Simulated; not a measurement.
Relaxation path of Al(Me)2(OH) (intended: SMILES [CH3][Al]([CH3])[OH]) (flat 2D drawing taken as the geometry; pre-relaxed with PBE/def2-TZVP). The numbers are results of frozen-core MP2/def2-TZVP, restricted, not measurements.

SMILES: [CH3][Al]([CH3])[OH]
```xyz
11

Al    -0.0658    -0.2790     0.0000
C      1.8551    -0.1732     0.0000
H      2.9343    -0.1086     0.0000
H      1.5064    -1.2168     0.0000
H      1.4138     0.8317     0.0000
C     -1.3268     1.1968     0.0000
H     -2.0153     2.0308     0.0000
H     -1.8360     0.2265     0.0000
H     -0.2881     1.5512     0.0000
O     -0.6239    -1.8995     0.0000
H     -1.5534    -2.1599     0.0000
```
Charge 0, spin multiplicity 1.

Energy above the end point at the optimiser's evaluations (trial steps that it rejected included):

```
evaluation | kcal/mol
        1 | ############################## 126.55
        2 | ############################## 126.29
        3 | ############################## 126.24
        4 | ############################## 126.21
        5 | ############################# 121.68
        6 | ###################### 93.09
        7 | ############### 63.88
        8 | ########## 41.75
        9 | ##### 22.14
       10 | ## 8.05
       11 |  0.71
       12 |  0.25
       13 |  0.04
       14 |  0.02
       15 |  0.01
       17 |  0.01
       18 |  0.01
       19 |  0.01
       20 |  0.00
       21 |  0.10
       22 |  0.00
       23 |  0.00
       24 |  0.00
       25 |  0.00
       26 |  0.00
       27 |  0.00
       28 |  0.00
       29 |  0.00
       30 |  0.00
       31 |  0.00
```

Distances along the way (Å):

```
evaluation  Al1–C2  Al1–C6  C6–H7
----------  ------  ------  -----
1             1.92    1.94   1.08
7             1.90    1.91   1.08
13            1.95    1.96   1.09
19            1.95    1.96   1.09
25            1.95    1.96   1.09
31            1.95    1.96   1.09
```

Outcome: the intended bonds are there; minimum (C1). The run left the plane of its flat start without a push: numerical noise or an electronic solution of lower symmetry broke it.
